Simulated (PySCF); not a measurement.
## SMILES O=C[C@@]12CCC[C@@H]1C2, C$_{7}$H$_{10}$O

Geometry:
| atom | x (Å) | y (Å) | z (Å) |
| --- | --- | --- | --- |
| O1 | 2.350 | -1.792 | 1.162 |
| C2 | 2.156 | -0.742 | 0.606 |
| C3 | 0.877 | -0.339 | -0.004 |
| C4 | -0.304 | -1.284 | 0.048 |
| C5 | -1.537 | -0.386 | -0.111 |
| C6 | -1.132 | 0.969 | 0.486 |
| C7 | 0.358 | 1.081 | 0.238 |
| C8 | 0.895 | 0.709 | -1.095 |
| H9 | 2.968 | 0.032 | 0.530 |
| H10 | -0.250 | -2.074 | -0.717 |
| H11 | -0.289 | -1.788 | 1.028 |
| H12 | -1.787 | -0.268 | -1.177 |
| H13 | -2.432 | -0.806 | 0.370 |
| H14 | -1.308 | 0.981 | 1.575 |
| H15 | -1.701 | 1.809 | 0.057 |
| H16 | 0.944 | 1.770 | 0.853 |
| H17 | 1.874 | 1.112 | -1.371 |
| H18 | 0.215 | 0.567 | -1.940 |

The calculation used TDDFT B3LYP/def2-SVPD circular dichroism and optical rotation, one conformer, gas phase (PySCF 2.14.0). Geometry: PBE0-D3(BJ)/def2-SVP.

The molecule is flexible and this is one conformer; a measurement averages over conformers. States above about 7.1 eV lie in this functional's continuum (it starts at minus the energy of the highest occupied orbital, well below the true ionisation energy for most functionals) and depend on the basis.

(1) Draw the ECD and absorption spectra from the lowest 8 states, each a Gaussian of half-width 0.3 eV at 1/e height.

## Answers

(1) 
| E (eV) | λ (nm) | Δε (L mol⁻¹ cm⁻¹) | ε (L mol⁻¹ cm⁻¹) |
| --- | --- | --- | --- |
| 3.90 | 318 | +0.17 | 1.17 |
| 4.05 | 306 | +0.70 | 4.84 |
| 4.20 | 295 | +1.75 | 12.1 |
| 4.35 | 285 | +2.65 | 18.4 |
| 4.50 | 275 | +2.44 | 16.9 |
| 4.65 | 266 | +1.36 | 9.44 |
| 4.80 | 258 | +0.46 | 3.19 |
| 4.95 | 250 | +0.09 | 0.656 |
| 5.10 | 243 | +0.01 | 0.082 |
| 5.25 | 236 | 0.00 | 0 |
| 5.40 | 229 | 0.00 | 0.497 |
| 5.55 | 223 | -0.02 | 8.83 |
| 5.70 | 217 | -0.19 | 95.2 |
| 5.85 | 212 | -1.24 | 623 |
| 6.00 | 207 | -4.90 | 2470 |
| 6.15 | 201 | -11.74 | 5990 |
| 6.30 | 197 | -16.91 | 8970 |
| 6.45 | 192 | -14.22 | 8730 |
| 6.60 | 188 | -6.01 | 6350 |
| 6.75 | 184 | +0.38 | 4370 |
| 6.90 | 180 | +2.37 | 3460 |
| 7.05 | 176 | +1.14 | 3600 |
| 7.20 | 172 | -1.93 | 4210 |

Δε uses R in velocity form, ε uses f in length form. Only the states computed contribute, so the short-wavelength end is incomplete.

A run of the PySCF calculation behind this (18 atoms in its input) took 67 s on one thread of Arm Neoverse V2, with a peak memory of 0.97 GiB. The host was shared with other jobs.
